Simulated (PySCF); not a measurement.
Problem. Write Cartesian coordinates for InChI=1S/C5H8BNO2/c7-3-1-5-2-4-8-6-9-5/h5-6H,1-2,4H2/t5-/m1/s1 as optimised with PBE0-D3(BJ)/def2-SVP.

Solution. 
```
atom  x, y, z in Å
N1     3.4310   -1.3790   -0.1119
C2     2.7227   -0.4765    0.0380
C3     1.7918    0.6257    0.2267
C4     0.3632    0.1482    0.4912
C5    -0.2317   -0.6525   -0.6549
C6    -1.7007   -0.9110   -0.3866
O7    -2.3905    0.2883   -0.1007
B8    -1.7344    1.3398    0.4453
O9    -0.4038    1.3048    0.7489
H10    2.1231    1.2446    1.0748
H11    1.8005    1.2700   -0.6675
H12    0.3712   -0.4768    1.4035
H13    0.3119   -1.6010   -0.7842
H14   -0.1203   -0.0799   -1.5923
H15   -2.1844   -1.3781   -1.2576
H16   -1.8218   -1.6047    0.4643
H17   -2.3427    2.3532    0.6731
```

Orientation and origin are arbitrary. Atoms count from 1 in this order. The 6-membered ring C4–C5–C6–O7–B8–O9 has internal angles of 109.6° to 122.8°; it is puckered, 0.19 Å rms from its mean plane, widest ring torsion 53°. Of the pairs four or more bonds apart, C2···H13 is among the closest relative to their van der Waals radii: 2.78 Å, 96 % of the sum of Bondi's values. O9 (boron-bound oxygen) is bent (angle 120.7°). B8 (three-coordinate boron) is planar (angles 122.8°, 119.0° and 118.2°, sum 360.0°, 0.00 Å off the plane of its three neighbours).

Bonds between heavy atoms (Å): N1≡C2 1.157, C2–C3 1.455, C3–C4 1.529, C4–C5 1.519, C5–C6 1.516, C6–O7 1.413, O7–B8 1.354, B8–O9 1.365, C4–O9 1.412.

Method: PBE0-D3(BJ)/def2-SVP geometry optimisation, gas phase (PySCF 2.14.0).

Point group: C1 (no symmetry element, even within 0.4 Å). No PBE0-D3(BJ)/def2-SVP frequencies stand behind this structure, so it isn't proved a minimum. One conformer, not necessarily the lowest (C2–C3–C4–C5 -62°, C3–C4–C5–C6 -172°, C4–C5–C6–O7 53°, C5–C6–O7–B8 -27°, C6–O7–B8–O9 0°).

Run time: the PBE0-D3(BJ)/def2-SVP geometry optimisation behind this (17 atoms in its input) took 79 s of wall time on one thread of Arm Neoverse V1, with a peak memory of 0.69 GiB. The host was shared with other jobs.
